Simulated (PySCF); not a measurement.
1,4-dioxane (C4H8O2), SMILES C1COCCO1, in its twist-boat conformer (D2, no centre of inversion), not the centrosymmetric chair that the real molecule takes. Atoms are numbered in the order given.

```xyz
14

C     -0.6731     1.1298    -0.3463
C      0.6731     1.1298     0.3463
O      1.4399     0.0000     0.0000
C      0.6731    -1.1298    -0.3463
C     -0.6731    -1.1298     0.3463
O     -1.4399     0.0000     0.0000
H     -1.2463     2.0266    -0.0612
H     -0.5191     1.1738    -1.4431
H      1.2463     2.0266     0.0612
H      0.5191     1.1738     1.4431
H      0.5191    -1.1738    -1.4431
H      1.2463    -2.0266    -0.0612
H     -1.2463    -2.0266     0.0612
H     -0.5191    -1.1738     1.4431
```
Charge 0, spin multiplicity 1.

Coordinates come from a PBE0-D3(BJ)/def2-SVP optimisation. Only the twist-boat was computed; the chair lies lower and has a different spectrum.

These are PBE0-D3(BJ)/def2-SVP in PySCF values and carry that method's errors.

Harmonic, unscaled wavenumbers; measured fundamentals usually lie a few per cent lower.

```csv
mode,ν (cm⁻¹),IR (km/mol),moving atoms (share of kinetic energy)
1,100,17.4,"O 47 %, H 28 %, C 25 %"
2,296,0.0,"H 55 %, C 45 %"
3,299,2.0,"H 45 %, O 36 %, C 20 %"
4,471,0.0,"O 64 %, C 29 %"
5,511,2.3,"C 50 %, H 34 %, O 16 %"
6,596,1.4,"H 61 %, C 29 %, O 11 %"
7,871,0.0,"C 57 %, H 24 %, O 19 %"
8,882,1.4,"H 59 %, C 32 %, O 9 %"
9,908,25.2,"H 45 %, C 43 %, O 12 %"
10,928,72.0,"O 44 %, C 31 %, H 25 %"
11,1057,0.0,"H 46 %, C 44 %, O 11 %"
12,1086,0.8,"C 57 %, H 40 %"
13,1114,2.1,"H 47 %, C 47 %"
14,1142,0.0,"C 54 %, H 46 %"
15,1203,20.6,"C 37 %, O 32 %, H 31 %"
16,1226,168.1,"C 49 %, O 27 %, H 24 %"
17,1257,21.3,"H 65 %, C 22 %, O 13 %"
18,1279,1.5,"H 87 %, C 9 %"
19,1294,110.7,"H 66 %, O 18 %, C 15 %"
20,1313,0.0,H 89 %
21,1354,0.0,"H 80 %, C 11 %, O 9 %"
22,1402,2.5,"H 73 %, C 25 %"
23,1409,23.8,"H 73 %, C 24 %"
24,1439,0.0,"H 58 %, C 40 %"
25,1481,0.0,H 92 %
26,1486,4.5,"H 89 %, C 11 %"
27,1494,5.0,H 93 %
28,1504,0.0,"H 92 %, C 8 %"
29,2996,54.0,H 94 %
30,3013,0.0,H 93 %
31,3014,0.1,H 94 %
32,3018,160.6,H 94 %
33,3107,19.9,"H 91 %, C 9 %"
34,3109,89.4,"H 91 %, C 9 %"
35,3110,26.2,"H 91 %, C 9 %"
36,3111,0.0,"H 91 %, C 9 %"
```
